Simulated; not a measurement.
The numbers below are computed, except where a source is named.
All-electron atom: Th+ in [Rn] 6d1 7s2.

Code: a radial shooting solver on a logarithmic mesh with Libxc functionals. Model: Dirac Kohn-Sham, PBEsol, spin-unpolarised, spherical densities, point nucleus; open shells are shared between the two j in proportion to 2j + 1.

Energy parts (eV):
total: -721909.09
kinetic: 875595.69
electron-nucleus: -1854696.12
Hartree: 269507.81
exchange-correlation: -12316.47

Orbitals (lengths in bohr, moments of r in powers of bohr; r(90%) holds 90 % of the orbital's charge):
| orbital | occ. | eigenvalue (eV) | r(90%) | <1/r> | <r> | <r^4> | small-component weight |
|---|---|---|---|---|---|---|---|
| 1s1/2 | 2 | -109788.9 | 0.0260 | 118.3 | 0.01409 | 2.197e-07 | 1.21e-01 |
| 2s1/2 | 2 | -20341.94 | 0.0923 | 29.75 | 0.05843 | 0.00003017 | 2.84e-02 |
| 2p1/2 | 2 | -19598.24 | 0.0801 | 29.64 | 0.04746 | 0.00001739 | 2.85e-02 |
| 2p3/2 | 4 | -16165.14 | 0.0933 | 22.21 | 0.05742 | 0.00003173 | 2.43e-02 |
| 3s1/2 | 2 | -5102.420 | 0.224 | 10.84 | 0.1521 | 0.001076 | 9.72e-03 |
| 3p1/2 | 2 | -4765.468 | 0.216 | 10.73 | 0.1431 | 0.0009169 | 9.67e-03 |
| 3p3/2 | 4 | -3979.177 | 0.241 | 8.773 | 0.1610 | 0.001422 | 8.43e-03 |
| 3d3/2 | 4 | -3442.617 | 0.216 | 8.677 | 0.1390 | 0.0009061 | 8.33e-03 |
| 3d5/2 | 6 | -3281.320 | 0.223 | 8.273 | 0.1444 | 0.001029 | 8.01e-03 |
| 4s1/2 | 2 | -1287.775 | 0.475 | 4.639 | 0.3315 | 0.02215 | 3.49e-03 |
| 4p1/2 | 2 | -1137.259 | 0.479 | 4.525 | 0.3303 | 0.02272 | 3.39e-03 |
| 4p3/2 | 4 | -934.5099 | 0.530 | 3.849 | 0.3665 | 0.03403 | 2.91e-03 |
| 4d3/2 | 4 | -693.8919 | 0.541 | 3.667 | 0.3644 | 0.03631 | 2.71e-03 |
| 4d5/2 | 6 | -656.4116 | 0.556 | 3.525 | 0.3754 | 0.04066 | 2.59e-03 |
| 4f5/2 | 6 | -340.7058 | 0.572 | 3.248 | 0.3677 | 0.04572 | 2.25e-03 |
| 4f7/2 | 8 | -331.1502 | 0.580 | 3.195 | 0.3732 | 0.04834 | 2.20e-03 |
| 5s1/2 | 2 | -289.4123 | 0.986 | 2.039 | 0.6978 | 0.4167 | 1.09e-03 |
| 5p1/2 | 2 | -232.1354 | 1.04 | 1.925 | 0.7286 | 0.5089 | 1.00e-03 |
| 5p3/2 | 4 | -185.5742 | 1.15 | 1.678 | 0.8079 | 0.7690 | 8.42e-04 |
| 5d3/2 | 4 | -101.9713 | 1.33 | 1.453 | 0.9137 | 1.364 | 6.56e-04 |
| 5d5/2 | 6 | -95.1259 | 1.37 | 1.401 | 0.9421 | 1.543 | 6.22e-04 |
| 6s1/2 | 2 | -53.1273 | 2.17 | 0.8671 | 1.533 | 9.798 | 2.70e-04 |
| 6p1/2 | 2 | -36.5408 | 2.45 | 0.7694 | 1.710 | 15.78 | 2.17e-04 |
| 6p3/2 | 4 | -28.5484 | 2.77 | 0.6700 | 1.928 | 25.72 | 1.72e-04 |
| 7s1/2 | 2 | -10.1320 | 5.28 | 0.3409 | 3.705 | 337.2 | 4.81e-05 |
| 6d3/2 | 0.4 | -9.9139 | 4.19 | 0.4576 | 2.790 | 131.2 | 8.11e-05 |
| 6d5/2 | 0.6 | -9.2808 | 4.36 | 0.4384 | 2.904 | 153.9 | 7.47e-05 |

The highest occupied level is 6d5/2 at -9.281 eV. Summed over all electrons, <r^2> = 88.98 bohr^2, which gives a Langevin (diamagnetic) susceptibility term of -70.5 x 10^-6 cm^3/mol. For comparison, the ionisation energy in NIST's Atomic Spectra Database is 12.1 eV (measured). In exact Kohn-Sham theory the highest level is minus the ionisation energy, but local and semilocal functionals leave it too shallow, through self-interaction and a potential that decays too fast; potentials with the right tail come closer.

Beside tabulated values, note that spin-unpolarised runs miss the spin-polarisation part of the exchange energy of open shells.

The run behind this needed 0.24 s (wall time) on one thread (processor not recorded).
